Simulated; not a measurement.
Results of a calculation; reference values are marked as such.
All-electron atom: U LXXXVII in [He] 2s2 2p2. Level of theory: scalar-relativistic Kohn-Sham, BLYP, spin-polarised, spherical densities, finite nucleus; open shells are filled with parallel spins first (spin-orbit coupling, left out, can overturn this in heavy ions); Fermi nuclear charge, rms radius 5.8571 fm (a radial shooting solver on a logarithmic mesh with Libxc functionals).

Normalised radial functions P(r) = r R(r), r in bohr:

```
   r/bohr * 1s up, o 1s down, + 2p down (the largest magnitude, 7.49, reaches the edge; | marks zero, & curves that meet)
 0.000547 +              &
0.0006575 +                &
0.0007903 +                  &
0.0009576 +                     &
 0.001151 +                       &
 0.001384 |+                         &
 0.001663 |+                             &
 0.002015 |+                                &
 0.002422 |+                                    &
 0.002911 | +                                      &
   0.0035 | +                                          &
  0.00424 |  +                                             &
 0.005097 |   +                                              &
 0.006127 |    +                                                &
 0.007364 |      +                                               &
 0.008923 |        +                                             &
  0.01073 |          +                                         &
  0.01289 |             +                                   &
   0.0155 |                +                           &
  0.01878 |                    +                 &
  0.02257 |                        +      &
  0.02713 |                       &   +
  0.03261 |                &            +
   0.0392 |         &                    +
   0.0475 |     &                        +
  0.05709 |  &                        +
  0.06862 |&                     +
  0.08249 &                +
  0.09995 &          +
   0.1201 &     +
   0.1444 &  +
   0.1736 &+
```

1s up: eigenvalue -126972 eV, 0 radial nodes, <r> = 0.0136 bohr, 90 % of the charge inside 0.0252 bohr. 1s down: eigenvalue -126922 eV, 0 radial nodes, <r> = 0.0136 bohr, 90 % of the charge inside 0.0252 bohr. 2p down (empty): eigenvalue -27848 eV, 0 radial nodes, <r> = 0.0514 bohr, 90 % of the charge inside 0.0837 bohr.

Time and hardware: the calculation behind this took 0.08 s of wall time on one thread (processor not recorded).
